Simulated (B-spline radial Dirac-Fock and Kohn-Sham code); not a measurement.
## Ts: non-radiative channels of the 4p1/2 vacancy

System: neutral tennessine, configuration [Rn] 5f14 6d10 7s2 7p5 (predicted ground configuration).

Input file task.json (cfg lists n, l and occupation; rrms is the nuclear radius in fm):

```json
{"items": [{
  "Z": 117,
  "q": 0,
  "cfg": [[1, 0, 2], [2, 0, 2], [2, 1, 6], [3, 0, 2], [3, 1, 6], [3, 2, 10], [4, 0, 2], [4, 1, 6], [4, 2, 10], [4, 3, 14], [5, 0, 2], [5, 1, 6], [5, 2, 10], [5, 3, 14], [6, 0, 2], [6, 1, 6], [6, 2, 10], [7, 0, 2], [7, 1, 5]],
  "A": 294,
  "rrms": 6.1289,
  "do": ["binding", "quiet", "decay"],
  "holes": ["K", "L1", "L2", "L3", "M1", "M2", "M3", "M4", "M5", "N1", "N2", "N3", "N4", "N5", "N6", "N7"]
}]}
```

Run with: `python xray_run.py task.json out`

The computed values come from a B-spline atomic structure program: independent-particle rates on relativistic LDA orbitals of the hole state (multipoles up to L = 3, Coulomb Auger matrix elements, transition energies from Dirac-Fock). Kinetic energies are configuration averages from the vacuum level; the two-hole energies are estimated from single-hole states.

```csv
transition,kinetic energy (eV),width (meV),share (%)
N2-N3O2,59.01,456,1.5
N2-N4N6,80.98,5970,19.7
N2-N4N7,120.7,12000,39.3
N2-N5N6,229.0,1950,6.4
N2-N5N7,276.8,412,1.4
N2-N4O1,353.6,658,2.2
N2-N4O2,480.0,611,2.0
N2-N5O2,630.7,520,1.7
N2-N4O3,773.0,420,1.4
N2-N3O6,808.2,143,0.5
N2-N3O7,817.7,193,0.6
N2-N6N7,820.4,298,1.0
N2-N4O4,960.2,158,0.5
N2-N4O5,1000.3,165,0.5
N2-N6O1,1055.5,152,0.5
N2-N4P1,1166.2,165,0.5
N2-N6O2,1181.6,465,1.5
N2-N7O2,1225.4,682,2.2
N2-N4O6,1228.8,394,1.3
N2-N4O7,1238.1,736,2.4
N2-N6O4,1661.7,187,0.6
N2-N6O5,1702.5,233,0.8
N2-N7O4,1705.5,452,1.5
N2-O2O7,2326.3,144,0.5
```

Coster-Kronig rates are the weakest part of this model and often come out 1.5 to 2.5 times too large. Super-Coster-Kronig decay this fast strains the one-particle picture, and such widths tend to come out too large. The listed channels hold 91 % of the non-radiative rate. Summed by principal shells, of 30.4 eV in all: NNN 68.0 %, NNO 24.5 %, NNP 3.4 %, NOO 2.8 %, NOP 0.7 %, NNQ 0.4 %.
